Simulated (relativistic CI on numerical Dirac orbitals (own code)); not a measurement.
## What each ingredient does to the levels of Cn LXVIII

Base calculation: Dirac-Coulomb-Breit CI, separate exchange-only KLI orbitals for each configuration, model QED, unscaled Slater integrals.

Configuration list (outside the closed core [Ar] 3d10): 4s²4p⁶4d⁹, 4s²4p⁶4d⁸4f, 4s²4p⁵4d¹⁰, 4s²4p⁵4d⁹4f, 4s4p⁶4d¹⁰, 4s4p⁶4d⁹4f, 4s²4p⁶4d⁸5s, 4s²4p⁶4d⁷4f5s, 4s²4p⁶4d⁸5p, 4s²4p⁶4d⁸5d, 4s²4p⁵4d⁹5s, 4s²4p⁶4d⁷5s², 4s²4p⁶4d⁶4f5s², 4s²4p⁵4d⁷4f5s², 4s4p⁶4d⁷4f5s². Double excitations out of closed p, d and f shells are left out; levels of such configurations are missing from the list, as are those of other unlisted configurations, and high levels can miss mixing partners.

The lowest level and the first level of each name with at least 55 % of one term (blank where a level has no safe partner in the second run):

```csv
Level,Base (eV),Shift (eV)
4s²4p⁶4d⁹ ²D5/2,0.000,0.000
4s²4p⁶4d⁹ ²D3/2,151.555,+2.136
4s²4p⁶4d⁸4f ⁴I°15/2,426.020,+3.818
4s²4p⁶4d⁸4f ⁴H°13/2,430.423,+3.521
4s²4p⁵4d¹⁰ ²P°3/2,496.953,+3.192
4s²4p⁶4d⁸4f ⁴F°3/2,522.999,+3.312
4s²4p⁶4d⁸4f ⁴I°11/2,531.032,+4.354
4s²4p⁶4d⁸4f ²K°13/2,535.094,+4.877
4s²4p⁶4d⁸4f ²I°11/2,550.800,+4.301
4s²4p⁶4d⁸4f ⁴I°13/2,577.423,+5.764
4s²4p⁶4d⁸4f ²K°15/2,581.862,+6.356
```

At this charge energies of transitions that change n are usually good to better than 1 %, and those within a shell (Δn = 0) to a few per cent.

Task: One thing was changed in a second run, which moved the levels as shown. Which?
A. QED terms removed
B. Breit term removed
C. configuration mixing switched off

Result: B. Breit term removed. The Breit term mainly narrows fine-structure intervals, so removing it widens them.

LS names give the leading component of a level, which can be under half, so a name can repeat, a term be missing and a line seem to break the LS rules.

Of two timed runs behind this, the shorter took 2.6 s of wall time and the longer 3.1 s, on one thread of Arm Neoverse N1. The hosts were shared, so the times are rough.
